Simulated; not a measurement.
Linear BaCl₂ at a fixed geometry in a triplet state, an excited state of this closed-shell molecule. The unrestricted Hartree–Fock reference that the run chose is a saddle point with respect to orbital rotations, not the lowest determinant it found.

Input (CCSD(T)/def2-SVPD):

Input:
```yaml
crystal:
  periodic: [false, false, false]
  atoms:
    - {symbol: Ba, position_ang: [0.00000000, 0.00000000, 0.00000000]}
    - {symbol: Cl, position_ang: [0.00000000, 0.00000000, 2.82146762]}
    - {symbol: Cl, position_ang: [-0.00000000, -0.00000000, -2.82146762]}
basis:
  gaussian:
    orbitals: def2-SVPD
magnetization: {spin_polarized: true, initial_magnetization: 2}
correlation: {method: ccsd_t, electrons: outside_noble_gas}
output: {forces: true}
```

End of the output:

```
coupled cluster: 0.40 GiB planned
coupled cluster: 0.55 GiB planned
cycle   1  -8.18479429 eV  change    -1.7e0 eV  update   8.7e-2
cycle   2  -8.94408083 eV  change   -7.6e-1 eV  update   4.0e-2
cycle   3  -9.01017401 eV  change   -6.6e-2 eV  update   1.8e-2
cycle   4  -9.03469803 eV  change   -2.5e-2 eV  update   7.2e-3
cycle   5  -9.02147534 eV  change    1.3e-2 eV  update   3.6e-3
cycle   6  -9.03676954 eV  change   -1.5e-2 eV  update   1.8e-3
cycle   7  -9.02770562 eV  change    9.1e-3 eV  update   8.6e-4
cycle   8  -9.03192106 eV  change   -4.2e-3 eV  update   4.1e-4
cycle   9  -9.03118076 eV  change    7.4e-4 eV  update   1.9e-4
cycle  10  -9.03113219 eV  change    4.9e-5 eV  update   9.5e-5
cycle  11  -9.03105532 eV  change    7.7e-5 eV  update   5.0e-5
cycle  12  -9.03107069 eV  change   -1.5e-5 eV  update   2.9e-5
cycle  13  -9.03106087 eV  change    9.8e-6 eV  update   1.6e-5
cycle  14  -9.03106246 eV  change   -1.6e-6 eV  update   8.5e-6
cycle  15  -9.03106390 eV  change   -1.4e-6 eV  update   4.1e-6
cycle  16  -9.03106648 eV  change   -2.6e-6 eV  update   1.8e-6
cycle  17  -9.03106374 eV  change    2.7e-6 eV  update   6.8e-7
cycle  18  -9.03106354 eV  change    2.0e-7 eV  update   3.4e-7
cycle  19  -9.03106375 eV  change   -2.1e-7 eV  update   1.6e-7
perturbative correction -0.29395170 eV, -0.0108025259 hartree
WARN: these amplitudes may be one of several solutions (largest doubles amplitude 0.09, level shift 9.03 eV)
the calculation of the forces begins
densities: 0.72 GiB planned
Total energy: -25692.15473744 eV, -944.1692718329 hartree
Atom 0 at     0.000000     0.000000     0.000000 Å, force    -0.000000     0.000000     0.000000 eV/Å
Atom 1 at     0.000000     0.000000     2.821468 Å, force    -0.000000     0.000000     0.393981 eV/Å
Atom 2 at    -0.000000    -0.000000    -2.821468 Å, force     0.000000    -0.000000    -0.393981 eV/Å
Dipole moment:     0.000000    -0.000000    -0.000000 e Å
```
